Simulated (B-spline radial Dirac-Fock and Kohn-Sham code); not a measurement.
Form factor and incoherent scattering function of At⁵⁷⁺

System: the At⁵⁷⁺ ion in the configuration [Ar] 3d10.

Calculated with a radial B-spline solver, using Dirac-Fock orbitals of the configuration average with a finite nucleus. f₀ is the Fourier transform of the spherical electron density, S the Waller-Hartree incoherent function, and s = sin θ/λ.

| s (Å⁻¹) | f₀ | S |
| --- | --- | --- |
| 0 | 28.000 | 0.000 |
| 0.05 | 27.990 | 0.008 |
| 0.1 | 27.961 | 0.033 |
| 0.15 | 27.912 | 0.074 |
| 0.2 | 27.844 | 0.131 |
| 0.25 | 27.756 | 0.204 |
| 0.3 | 27.650 | 0.292 |
| 0.35 | 27.524 | 0.396 |
| 0.4 | 27.381 | 0.515 |
| 0.45 | 27.220 | 0.649 |
| 0.5 | 27.041 | 0.796 |
| 0.6 | 26.633 | 1.132 |
| 0.7 | 26.161 | 1.517 |
| 0.8 | 25.631 | 1.947 |
| 0.9 | 25.048 | 2.417 |
| 1 | 24.418 | 2.921 |
| 1.1 | 23.747 | 3.454 |
| 1.2 | 23.041 | 4.009 |
| 1.4 | 21.551 | 5.166 |
| 1.6 | 19.998 | 6.354 |
| 1.8 | 18.430 | 7.539 |
| 2 | 16.888 | 8.695 |
| 2.5 | 13.363 | 11.358 |
| 3 | 10.539 | 13.625 |
| 3.5 | 8.480 | 15.518 |
| 4 | 7.074 | 17.106 |
| 5 | 5.514 | 19.604 |
| 6 | 4.674 | 21.459 |

f₀ starts at the number of electrons, 28, and has fallen to half at s ≈ 2.41 Å⁻¹. The sum of ⟨r²⟩ over the electrons is 0.5329 bohr².
